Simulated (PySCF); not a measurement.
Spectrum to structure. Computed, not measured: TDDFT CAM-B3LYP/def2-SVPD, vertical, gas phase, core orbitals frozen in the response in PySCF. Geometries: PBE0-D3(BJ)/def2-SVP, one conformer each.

| state | E (eV) | λ (nm) | f |
| --- | --- | --- | --- |
| S1 | 6.34 | 195.6 | 0.017 |
| S2 | 6.49 | 191.1 | 0.015 |
| S3 | 6.76 | 183.3 | 0.019 |
| S4 | 7.07 | 175.4 | 0.0047 |
| S5 | 7.13 | 173.8 | 0.0088 |
| S6 | 7.35 | 168.7 | 0.043 |
| S7 | 7.46 | 166.2 | 0.0027 |
| S8 | 7.50 | 165.3 | 0.0049 |
| S9 | 7.71 | 160.9 | 0.026 |
| S10 | 7.87 | 157.5 | 0.016 |

**Question.** Which structure fits?
A. `CN[Si@H](N)C#N`
B. `C/N=C/CS`
C. `N#CCCS`

**Answer.** A. Its S1, at 6.34 eV, is the highest among the candidates; the nearest of the others has S1 at 5.53 eV. S1 is HOMO→LUMO+1 (90%). Löwdin shares by element: HOMO nitrogen 58% or more, carbon 13% or more, silicon 7%, hydrogen 6% or more (atoms not listed hold the other 16%); LUMO silicon 27%, nitrogen 26% or more, carbon 14% or more (atoms not listed hold the other 33%). At the same level the other candidates give, for their lowest levels:
- `N#CCCS`: 5.53 eV (f 0.005); 6.39 eV (f 0.029); 7.43 eV (f 0.020); 7.56 eV (f 0.000); 7.69 eV (f 0.022); T1 5.11 eV; HOMO -8.87, LUMO 0.40 eV
- `C/N=C/CS`: 5.12 eV (f 0.004); 5.53 eV (f 0.007); 5.95 eV (f 0.061); 6.84 eV (f 0.023); 7.23 eV (f 0.095); T1 4.33 eV; HOMO -8.42, LUMO 0.57 eV

Shape of the structure used: `[CH3:1][NH:2][Si@H:3]([NH2:4])[C:5]#[N:6]`: C1–N2–Si3–N4 -157°, H–N4–Si3–N2 62°, H–N4–Si3–N2 -145°.
Triplets come from the Tamm–Dancoff approximation.

Cost: 3 timed runs behind this (TDDFT CAM-B3LYP/def2-SVPD; inputs of 10 to 13 atoms) needed 30 s to 1.9 min of wall time each, on one thread of Intel Xeon Platinum 8488C (where recorded). Some hosts were shared with other jobs, which can slow a run.
